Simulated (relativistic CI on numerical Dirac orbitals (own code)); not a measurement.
Computed by Dirac-Coulomb-Breit CI, KLI orbitals optimised for each configuration, QED by a radiative potential, unscaled Slater integrals (own radial code, finite nucleus).

Configurations in the expansion (outside the closed core [Ne]): 3s2 3p6 3d9, 3s2 3p5 3d10, 3s 3p6 3d10, 3s2 3p6 3d8 4s, 3s2 3p6 3d8 4p, 3s2 3p6 3d8 4d, 3s2 3p4 3d10 4s, 3s2 3p5 3d9 4s, 3s2 3p6 3d7 4s2, 3s2 3p6 3d8 4f, 3s2 3p4 3d10 4p, 3s2 3p6 3d7 4s 4p, 3s2 3p5 3d9 4p, 3s2 3p4 3d10 4d, 3s2 3p6 3d7 4s 4d, 3s2 3p6 3d8 5s, 3s2 3p6 3d7 4p2, 3s2 3p5 3d8 4s2, 3s2 3p5 3d9 4d, 3s 3p5 3d10 4s, 3s2 3p6 3d8 5p, 3s2 3p6 3d7 4p 4d, 3s2 3p5 3d9 4f, 3s2 3p5 3d8 4s 4p, 3s2 3p6 3d8 5d, 3s2 3p6 3d8 5f, 3s 3p6 3d9 4s, 3s2 3p6 3d8 5g, 3s 3p5 3d10 4p, 3s2 3p6 3d7 4d2, 3s2 3p5 3d8 4s 4d, 3s2 3p5 3d8 4p2, 3s2 3p4 3d9 4s2, 3s2 3p6 3d8 6s, 3s 3p5 3d10 4d, 3s 3p6 3d8 4s2. Levels of other configurations are missing.

At this charge energies of transitions that change n are usually good to better than 1 %, and those within a shell (Δn = 0) to a few per cent.

Outline of the computed level scheme of Ts XCI. Lowest level of each configuration: 3s2 3p6 3d9 2D_5/2 at 0.00 eV; 3s2 3p5 3d10 2P°_3/2 at 1304.86 eV; 3s2 3p6 3d8 4s 4F_9/2 at 4258.32 eV; 3s2 3p6 3d8 4p 4D°_7/2 at 4468.11 eV; 3s 3p6 3d10 2S_1/2 at 5363.30 eV; 3s2 3p5 3d9 4s 4F°_9/2 at 5526.93 eV.

Some strong electric-dipole decays among the lowest 45 levels: 3s 3p6 3d10 2S_1/2 → 3s2 3p5 3d10 2P°_3/2 (4.4e+14 s⁻¹); 3s2 3p5 3d10 2P°_1/2 → 3s2 3p6 3d9 2D_3/2 (3.9e+14 s⁻¹); 3s2 3p5 3d9 4s 2D°_5/2 → 3s2 3p6 3d9 2D_5/2 (2.6e+14 s⁻¹); 3s2 3p5 3d9 4s 2F°_7/2 → 3s2 3p6 3d9 2D_5/2 (2.5e+14 s⁻¹); 3s2 3p5 3d9 4s 2P°_3/2 → 3s2 3p6 3d9 2D_5/2 (2.1e+14 s⁻¹); 3s2 3p6 3d8 4p 2D°_3/2 → 3s2 3p6 3d9 2D_3/2 (1.7e+14 s⁻¹); 3s2 3p5 3d9 4s 2D°_3/2 → 3s2 3p6 3d9 2D_5/2 (1.3e+14 s⁻¹); 3s2 3p6 3d8 4p 2F°_7/2 → 3s2 3p6 3d9 2D_5/2 (1.1e+14 s⁻¹).

LS names give the leading component of a level, which can be under half, so a name can repeat, a term be missing and a line seem to break the LS rules.

Run time: the calculation behind this took 5.6 s (wall time) on one thread (processor not recorded).
